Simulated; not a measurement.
The inner images of a band of C₂HFTe (5 atoms, charge 0, multiplicity 1) are given out of order.

The calculation used an electronic-structure code, RKS PBE0-D4/def2-SVP.

Image 0:

```xyz
5
Properties=species:S:1:pos:R:3
F 1.795 -1.353 1.350
C 0.855 -0.818 0.682
C -0.036 -0.301 0.046
Te -1.604 0.432 -1.025
H -0.960 1.968 -1.095
```

Image 6:

```xyz
5
Properties=species:S:1:pos:R:3
F 1.682 -1.016 1.194
C 0.715 -0.551 0.530
C -0.197 -0.028 -0.119
Te -1.958 0.421 -1.217
H -0.193 1.100 -0.430
```

**Question.** Put them in order from the first end to the last, with their energies above the first end.
A.
```xyz
5
Properties=species:S:1:pos:R:3
F 1.816 -1.205 1.320
C 0.808 -0.811 0.654
C -0.149 -0.428 0.020
Te -1.632 0.465 -1.047
H -0.794 1.905 -0.990
```
B.
```xyz
5
Properties=species:S:1:pos:R:3
F 1.738 -1.026 1.228
C 0.722 -0.651 0.562
C -0.257 -0.324 -0.069
Te -1.771 0.566 -1.153
H -0.382 1.362 -0.609
```
C.
```xyz
5
Properties=species:S:1:pos:R:3
F 1.761 -1.043 1.244
C 0.725 -0.718 0.583
C -0.276 -0.454 -0.042
Te -1.697 0.555 -1.107
H -0.463 1.586 -0.720
```
D.
```xyz
5
Properties=species:S:1:pos:R:3
F 1.799 -1.086 1.277
C 0.756 -0.781 0.618
C -0.242 -0.503 -0.007
Te -1.652 0.510 -1.068
H -0.612 1.786 -0.861
```
E.
```xyz
5
Properties=species:S:1:pos:R:3
F 1.720 -1.008 1.213
C 0.718 -0.603 0.547
C -0.223 -0.160 -0.097
Te -1.861 0.540 -1.197
H -0.304 1.157 -0.507
```

**Answer.** A (+0.8 kcal/mol), D (+3.4 kcal/mol), C (+10.7 kcal/mol), B (+23.8 kcal/mol), E (+31.9 kcal/mol).

Run time: 2.5 min on 1 thread of Arm Neoverse V1 (shared host), peak memory 0.28 GiB.
